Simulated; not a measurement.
Reactions of `CCC[O][AlH2]`.

Calculated with an electronic-structure code (gas phase, PBE0-D4/def2-TZVP geometries, no zero-point term in ΔE). CCSD(T)/CBS adds triple-zeta CCSD(T) − MP2 to the extrapolated MP2 energy (def2 sets, frozen cores). This one scheme is used for every species, atoms too. For atomizations the MP2-based limit and the directly extrapolated one differ by several kJ/mol either way, and by 10 to 25 for some Ge, Se and Sn compounds, so smaller differences from it don't rank the levels. DFT in def2-TZVPP. Open shells (•) are unrestricted, without spin–orbit coupling. Spin–orbit coupling would lower the free atoms: a little for Al, C, O. def2 core potentials past Kr. For Ge, In, Se outer-core shells are correlated without core-valence functions, so the limit isn't a true one: a few kJ/mol of doubt a bond, and 10 to 20 or more in all where bonds break to atoms. Scalar relativity is left out up to krypton. One conformer a species, not always the lowest. Close contacts that the SMILES don't draw, and that count in the energies: Se···Al 2.66 Å in `[AlH2][O]C[SeH]`.

```json
{"reaction": "`CCC[O][AlH2]` + `CCCCC` → `CCCC(C)CCC` + `[OH][AlH2]`", "PBE-D4 (eV)": "-0.43", "CCSD(T)/CBS(def2) (eV)": "-0.55"}
{"reaction": "`CCC[O][AlH2]` + `[F][InH][F]` → `C[CH2][In]([F])[F]` + `C[O][AlH2]`", "PBE-D4 (eV)": "-0.14", "CCSD(T)/CBS(def2) (eV)": "-0.14"}
{"reaction": "`CCC[O][AlH2]` + `[NH2][GeH3]` → `C[NH][GeH3]` + `CC[O][AlH2]`", "PBE-D4 (eV)": "0.38", "CCSD(T)/CBS(def2) (eV)": "0.42"}
{"reaction": "`CCC[O][AlH2]` + `O[SiH2]O` → `O[SiH2][O][AlH2]` + `CCCO`", "PBE-D4 (eV)": "-0.18", "CCSD(T)/CBS(def2) (eV)": "-0.24"}
{"reaction": "`CCC[O][AlH2]` → Al• + 3 C• + 9 H• + O•", "PBE-D4 (eV)": "54.28", "CCSD(T)/CBS(def2) (eV)": "53.76"}
{"reaction": "`CCC[O][AlH2]` + H₂Se → `[AlH2][O]C[SeH]` + `CC`", "PBE-D4 (eV)": "-0.28", "CCSD(T)/CBS(def2) (eV)": "-0.12"}
{"reaction": "`CCC[O][AlH2]` + `CSC` → `CCCCSC` + `[OH][AlH2]`", "PBE-D4 (eV)": "-0.47", "CCSD(T)/CBS(def2) (eV)": "-0.54"}
{"reaction": "`CCC[O][AlH2]` → `C[CH]([AlH2])CO`", "PBE-D4 (eV)": "1.57", "CCSD(T)/CBS(def2) (eV)": "1.67"}
{"reaction": "`CCC[O][AlH2]` → `CC[O][AlH2]` + `[CH2]` (triplet)", "PBE-D4 (eV)": "4.56", "CCSD(T)/CBS(def2) (eV)": "4.52"}
{"reaction": "`CCC[O][AlH2]` + HCl → `[AlH2][O]CCCl` + CH₄", "PBE-D4 (eV)": "0.07", "CCSD(T)/CBS(def2) (eV)": "0.11"}
```

Largest T1 diagnostic: 0.018, for Al•.

Wall-clock times of runs on species here (2 to 26 atoms): PBE-D4/def2-TZVPP single point (23 runs), 0.25 to 6.5 s each on 2 to 6 threads, plus one NVIDIA H100 GPU for 3 of the runs; PBE0-D4/def2-TZVPP single point (23 runs), 0.2 to 5.5 s each on 2 to 6 threads, plus one NVIDIA H100 GPU for 3 of the runs; CCSD(T)/def2-TZVPP single point (23 runs), 0.25 s to 5.2 min each on 2 to 6 threads, plus one NVIDIA H100 GPU for 3 of the runs; PBE0-D4/def2-TZVP vibrational analysis (19 runs), 1.5 s to 4.1 min each on 2 to 4 threads. They ran on various AMD EPYC, Arm Neoverse and Intel Xeon processors (where recorded). Some hosts and some GPUs were shared, so the times are rough. The program was a development build.
